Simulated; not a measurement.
Valence configurations of the mendelevium ion Md+ (all share [Rn]). Calculated with a radial shooting solver on a logarithmic mesh with Libxc functionals: scalar-relativistic Kohn-Sham, BLYP, spin-polarised, spherical densities, finite nucleus; open shells are filled with parallel spins first (spin-orbit coupling, left out, can overturn this in heavy ions); Fermi nuclear charge, rms radius 5.89 fm (estimated from 0.836 A^(1/3) + 0.57 fm). Energies are relative to 5f13 7s1; eigenvalues in eV for spin up.

| valence | E (eV) | moment (Bohr magnetons) | e(5f) | e(6d) | e(7p) | e(7s) |
|---|---|---|---|---|---|---|
| 5f13.5 7s0.5 | -0.485 | 1 | -9.526 | - | - | -9.156 |
| 5f14 | -0.160 | 0 | -6.898 | - | - | - |
| 5f13 7s1 | 0.000 | 2 | -12.406 | - | - | -9.993 |
| 5f13 6d0.5 7s0.5 | 1.828 | 2 | -11.992 | -6.118 | - | -9.794 |
| 5f12 7s2 | 4.426 | 2 | -18.764 | - | - | -11.186 |
| 5f13 7p1 | 4.721 | 2 | -14.220 | - | -6.244 | - |
| 5f12 6d1 7s1 | 6.896 | 4 | -17.457 | -7.879 | - | -11.042 |
| 5f12 7s1 7p1 | 9.333 | 4 | -20.476 | - | -6.993 | -12.601 |
| 5f11 6d2 7s1 | 16.640 | 6 | -22.490 | -9.250 | - | -11.837 |
| 5f11 7s2 7p1 | 19.255 | 4 | -27.364 | - | -7.509 | -13.763 |

NIST lists [Rn] 5f13 7s1 as the ground configuration; this level of theory puts 5f13.5 7s0.5 lower, by 0.485 eV. The energies are those of spherical high-spin densities, not of single terms.

Time and hardware: 10 timed runs behind this took 0.34 to 0.39 s of wall time each (median 0.35 s), on one thread of Intel Xeon Platinum 8375C. The hosts were shared, so the times are rough.
